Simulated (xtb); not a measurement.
H$_{2}$Al$_{2}$Br$_{4}$, singlet, geometry from GFN2-xTB (such geometries of metal compounds can be far from the true shape); GFN1-xTB in xtb.

The xtb input:
```
$ xtb mol.xyz --gfn 1 --etemp 10000 --json

# file mol.xyz
8

Al     1.33883180    -0.00324852     0.00512082
Al    -1.33883180     0.00324852    -0.00512082
H      0.00289370     1.18758897    -0.00317581
Br     2.18407059     0.00019421     2.06268283
Br     2.19975858    -0.01083108    -2.04591538
H     -0.00289370    -1.18758897     0.00317581
Br    -2.19975858     0.01083108     2.04591538
Br    -2.18407059    -0.00019421    -2.06268283
```

Q: Predict the main parts of the log of this xtb run.

A: 
```
   ID    Z sym.   atoms
    1   13 Al     1, 2
    2    1 H      3, 6
    3   35 Br     4, 5, 7, 8

           -------------------------------------------------
          |                Calculation Setup                |
           -------------------------------------------------

molecular fragmentation (1/2 indicates fragments):
11111112
# atoms in fragment 1/2:     7     1
 fragment masses (1/2) :      295.69       79.90
CMA distance (Bohr)    :   7.211
constraining FC (au)   :  0.0500

           -------------------------------------------------
          |                 G F N 1 - x T B                 |
           -------------------------------------------------

          ...................................................
          :                      SETUP                      :
          :.................................................:
          :  # basis functions                  64          :
          :  # atomic orbitals                  58          :
          :  # shells                           22          :
          :  # electrons                        36          :
          :  # halogen bonds                     0          :
          :  max. iterations                   250          :
          :  Hamiltonian                  GFN1-xTB          :
          :  restarted?                      false          :
          :  GBSA solvation                  false          :
          :  PC potential                    false          :
          :  electronic temp.        10000.0000000     K    :
          :  accuracy                    1.0000000          :
          :  -> integral cutoff          0.2500000E+02      :
          :  -> integral neglect         0.1000000E-07      :
          :  -> SCF convergence          0.1000000E-05 Eh   :
          :  -> wf. convergence          0.2000000E-04 e    :
          :  Broyden damping             0.4000000          :
          :  net charge                          0          :
          :  unpaired electrons                  0          :
          ...................................................

 iter      E             dE          RMSdq      gap      omega  full diag
   1    -19.3513126 -0.193513E+02  0.610E+00    3.57       0.0  T
   2    -19.4978194 -0.146507E+00  0.403E+00    3.36       1.0  T
   3    -19.5611395 -0.633201E-01  0.206E+00    3.67       1.0  T
   4    -19.5620609 -0.921419E-03  0.310E-01    3.50       1.0  T
   5    -19.5624886 -0.427767E-03  0.135E-01    3.55       1.0  T
   6    -19.5626628 -0.174188E-03  0.160E-03    3.55      22.1  T
   7    -19.5626627  0.116224E-06  0.396E-03    3.55       8.9  T
   8    -19.5626628 -0.125467E-06  0.531E-05    3.55     666.4  T
   9    -19.5626628 -0.231921E-10  0.194E-06    3.55   18232.7  T

   *** convergence criteria satisfied after 9 iterations ***

         :::::::::::::::::::::::::::::::::::::::::::::::::::::
         ::                     SUMMARY                     ::
         :::::::::::::::::::::::::::::::::::::::::::::::::::::
         :: total energy             -19.491726287869 Eh    ::
         :: gradient norm              0.099532102611 Eh/a0 ::
         :: HOMO-LUMO gap              3.550476052716 eV    ::
         ::.................................................::
         :: SCC energy               -19.562662833952 Eh    ::
         :: -> electrostatic           0.005397472080 Eh    ::
         :: repulsion energy           0.076529995947 Eh    ::
         :: dispersion energy         -0.005593449863 Eh    ::
         :: halogen bond corr.         0.000000000000 Eh    ::
         :: add. restraining           0.000000000000 Eh    ::
         :: total charge               0.000000000000 e     ::
         :::::::::::::::::::::::::::::::::::::::::::::::::::::

           -------------------------------------------------
          |                Property Printout                |
           -------------------------------------------------

[...]
       ...           ...                  ...                  ...
         6        1.9947           -0.5243984             -14.2696
         7        1.9820           -0.4851991             -13.2029
         8        1.9802           -0.4822694             -13.1232
         9        1.9783           -0.4793280             -13.0432
        10        1.9755           -0.4754069             -12.9365
        11        1.9687           -0.4674873             -12.7210
        12        1.9651           -0.4639835             -12.6256
        13        1.9643           -0.4632588             -12.6059
        14        1.9640           -0.4630363             -12.5999
        15        1.9622           -0.4614408             -12.5564
        16        1.9498           -0.4522192             -12.3055
        17        1.9300           -0.4414080             -12.0113
        18        1.8883           -0.4259076             -11.5895 (HOMO)
        19        0.4309           -0.2954300              -8.0391 (LUMO)
        20        0.0354           -0.2091213              -5.6905
        21        0.0054           -0.1494209              -4.0659
        22        0.0029           -0.1293906              -3.5209
        23        0.0026           -0.1254325              -3.4132
        24        0.0024           -0.1235827              -3.3629
        25        0.0021           -0.1192696              -3.2455
        26        0.0018           -0.1138917              -3.0992
        27        0.0016           -0.1108378              -3.0161
        28        0.0015           -0.1090207              -2.9666
        29        0.0015           -0.1080247              -2.9395
       ...           ...                  ...                  ...
        58                          1.6726939              45.5163
      -------------------------------------------------------------
                  HL-Gap            0.1304776 Eh            3.5505 eV
             Fermi-level           -0.3363557 Eh           -9.1527 eV

  Mulliken/CM5 charges         n(s)   n(p)   n(d)
     1Al    0.25372  0.03307   1.066  1.076  0.604
     2Al    0.25372  0.03307   1.066  1.076  0.604
     3H    -0.12455 -0.03395   1.125  0.000  0.000
     4Br   -0.06458  0.00044   1.891  5.164  0.009
     5Br   -0.06458  0.00044   1.891  5.164  0.009
     6H    -0.12455 -0.03395   1.125  0.000  0.000
     7Br   -0.06458  0.00044   1.891  5.164  0.009
     8Br   -0.06458  0.00044   1.891  5.164  0.009

Wiberg/Mayer (AO) data.
largest (>0.10) Wiberg bond orders for each atom

 ---------------------------------------------------------------------------
     #   Z sym  total        # sym  WBO       # sym  WBO       # sym  WBO
 ---------------------------------------------------------------------------
     1  13 Al   3.635 --     4 Br   1.226     5 Br   1.226     3 H    0.425
                             6 H    0.425     2 Al   0.337
     2  13 Al   3.635 --     8 Br   1.226     7 Br   1.226     6 H    0.425
                             3 H    0.425     1 Al   0.337
     3   1 H    0.916 --     1 Al   0.425     2 Al   0.425
     4  35 Br   1.290 --     1 Al   1.226
     5  35 Br   1.290 --     1 Al   1.226
     6   1 H    0.916 --     2 Al   0.425     1 Al   0.425
     7  35 Br   1.290 --     2 Al   1.226
     8  35 Br   1.290 --     2 Al   1.226
 ---------------------------------------------------------------------------

Topologies differ in total number of bonds
Writing topology from bond orders to xtbtopo.mol

 dipole moment from electron density (au)
     X       Y       Z
   0.0000   0.0000  -0.0000  total (Debye):    0.000

           -------------------------------------------------
          | TOTAL ENERGY              -19.491726287869 Eh   |
          | GRADIENT NORM               0.099532102611 Eh/α |
          | HOMO-LUMO GAP               3.550476052716 eV   |
           -------------------------------------------------

normal termination of xtb
```
